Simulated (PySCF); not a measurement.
# Spin states and ions at one geometry of [Hg(HCN)2]2+

PySCF 2.14.0, RKS B3LYP, Hg def2-SVP with ECP60, N def2-SVP, C def2-SVP, H def2-SVP; non-relativistic Hamiltonian with scalar-relativistic core potentials where named; density fitting; no spin-orbit coupling; singlets restricted, open shells unrestricted. The geometry is relaxed for charge +2, singlet, vacuum:

```xyz
7

Hg    0.0000    0.0000    0.0000
N     0.0000    0.0000    2.0288
C     0.0000    0.0000    3.1781
H     0.0000    0.0000    4.2770
N     0.0000    0.0000   -2.0288
C     0.0000    0.0000   -3.1781
H     0.0000    0.0000   -4.2770
```

Energies count from the relaxed state; an electron taken off or put on is at rest in vacuum. Charges and spins are Mulliken's.

Question: Order these states by energy, lowest first.
A. charge +2, triplet, vacuum
B. charge +3, doublet, vacuum
C. charge +2, singlet, vacuum
D. charge +1, doublet, vacuum

Answer: D (-10.17 eV), C (0.00 eV), A (7.13 eV), B (23.33 eV).

Question: How do charge and spin on the first atom follow?

Answer: 
```csv
state,spin squared,charge on Hg1 (e),spin on Hg1 (e),dipole about the centre of mass (D)
"charge +2, singlet, vacuum",0.00,1.10,0.00,0.00
"charge +2, triplet, vacuum",2.00,0.71,0.94,0.00
"charge +3, doublet, vacuum",0.75,1.31,0.05,0.00
"charge +1, doublet, vacuum",0.75,0.44,0.72,0.00
```

With an electron taken off (doublet) the charges change, summed by element, by Hg +0.20 e, N +0.25 e, C +0.41 e, H +0.14 e. The vertical ionisation energy is 23.33 eV, against −ε(HOMO) = 20.97 eV of the relaxed state. The level lies 2.4 eV too high, as is usual for semilocal functionals and global hybrids, which keep a self-interaction error.

With an electron put on (doublet) the charges change, summed by element, by Hg -0.66 e, N +0.12 e, C -0.32 e, H -0.14 e. The vertical electron affinity is 10.17 eV, against −ε(LUMO) = 12.50 eV of the relaxed state.

Open shells may have lower solutions than those found.

Run times: 5 timed runs behind this (inputs of 7 atoms) took 3.7 to 18 s of wall time each (median 5.2 s), on 2 threads of Arm Neoverse N1. The hosts were shared with other jobs.
